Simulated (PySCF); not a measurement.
Gas-phase reaction: 3 CH₂FCF₃ + C₄H₂ = 3 C₂F₄ + C₄H₈ (1-butene)

Method: PySCF energies plus ideal-gas RRHO corrections (1 bar). S°(298 K) at PBE0/def2-TZVP differs from the NASA 1993 table for C₄H₈ (1-butene) (-15 J/mol/K); whether the harmonic model or the table's entry is off was not settled. † marks an energy on the PBE0/def2-TZVP geometry and frequencies; other levels use their own. CCSD(T) freezes the core. All species are closed-shell singlets. B3LYP is the form with VWN-RPA correlation. CCSD(T) isn't extrapolated to the basis-set limit. The harmonic model lacks anharmonicity and excited electronic states, which grow with temperature; levels with a mode under 35 cm⁻¹ are left out. Internal rotation in CH₂FCF₃, C₄H₈ (1-butene) is treated as a harmonic vibration of one conformer, which makes the entropy rough.

| level | ΔE electronic, kJ | ΔH°(298 K), kJ | ΔS°(298 K), J/K | ΔG°(1000 K), kJ |
|---|---|---|---|---|
| B3LYP/def2-TZVP† | 204 | 204 | -6 | 214 |
| CCSD(T)/def2-SVP† | 249 | 249 | -6 | 258 |
| M06-2X/def2-TZVP† | 236 | 236 | -6 | 246 |
| PBE/def2-SVP | 145 | 144 | -3 | 149 |
| PBE/def2-TZVP† | 161 | 160 | -6 | 170 |
| r2SCAN/def2-TZVP† | 212 | 212 | -6 | 221 |
ΔH° is lowest at PBE/def2-SVP and highest at CCSD(T)/def2-SVP†. No reference value is set beside these.
